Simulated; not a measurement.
`CO[SiH3]` and `CO[SiH2][BH][AlH2]` differ in one atom or group.

PBE0-D4/def2-TZVP geometries, multiplicity 1. Each molecule was computed in one conformer, which needn't be the lowest.

```json
{"property": "size of the dipole moment (PBE/def2-TZVPP) / D", "`CO[SiH3]`": "1.04"}
{"property": "size of the dipole moment (B3LYP/def2-TZVPP) / D", "`CO[SiH3]`": "1.10"}
{"property": "HOMO energy (B3LYP/def2-TZVPP) / eV", "`CO[SiH3]`": "-7.97"}
{"property": "LUMO energy (PBE/def2-TZVPP) / eV", "`CO[SiH3]`": "-0.59"}
{"property": "HOMO–LUMO gap (PBE/def2-TZVPP) / eV", "`CO[SiH3]`": "6.08"}
{"property": "LUMO energy (B3LYP/def2-TZVPP) / eV", "`CO[SiH3]`": "0.06"}
```

(1) What does the change do to each property? (An estimate is asked.)

Results:

(1) The program gave:
```json
{"property": "size of the dipole moment (PBE/def2-TZVPP) / D", "`CO[SiH2][BH][AlH2]`": "1.33", "shift": "0.29"}
{"property": "size of the dipole moment (B3LYP/def2-TZVPP) / D", "`CO[SiH2][BH][AlH2]`": "1.45", "shift": "0.35"}
{"property": "HOMO energy (B3LYP/def2-TZVPP) / eV", "`CO[SiH2][BH][AlH2]`": "-6.97", "shift": "1.00"}
{"property": "LUMO energy (PBE/def2-TZVPP) / eV", "`CO[SiH2][BH][AlH2]`": "-3.69", "shift": "-3.10"}
{"property": "HOMO–LUMO gap (PBE/def2-TZVPP) / eV", "`CO[SiH2][BH][AlH2]`": "2.28", "shift": "-3.80"}
{"property": "LUMO energy (B3LYP/def2-TZVPP) / eV", "`CO[SiH2][BH][AlH2]`": "-2.89", "shift": "-2.95"}
```

With PBE0 the HOMO rises by 1.03 eV and the LUMO falls by 3.04 eV, so the gap narrows by about 4.07 eV. PBE moves the HOMO by 0.69 eV and ωB97M-V by 1.29 eV. Dipoles are sizes alone; their direction can turn.

B3LYP here is the variant with VWN-RPA as its local correlation; programs differ in this.

Positive LUMOs are unbound, so they and the gaps depend on the basis.

Wall times of runs on species here (9 to 13 atoms): PBE0-D4/def2-TZVPP single point (2 runs), 2.6 to 3.7 s each on 2 to 4 threads; B97M-V/def2-TZVPP single point, 8.5 s on 2 threads; wB97M-V/def2-TZVPP single point (2 runs), 10 to 15 s each on 2 to 4 threads; PBE0-D4/def2-TZVP relaxation (2 runs), 15 to 68 s each on 2 to 4 threads; PBE0-D4/def2-TZVP vibrational analysis, 80 s on 2 threads. The processor was Arm Neoverse V1 (where recorded). Some hosts were shared, and the program was a development build.
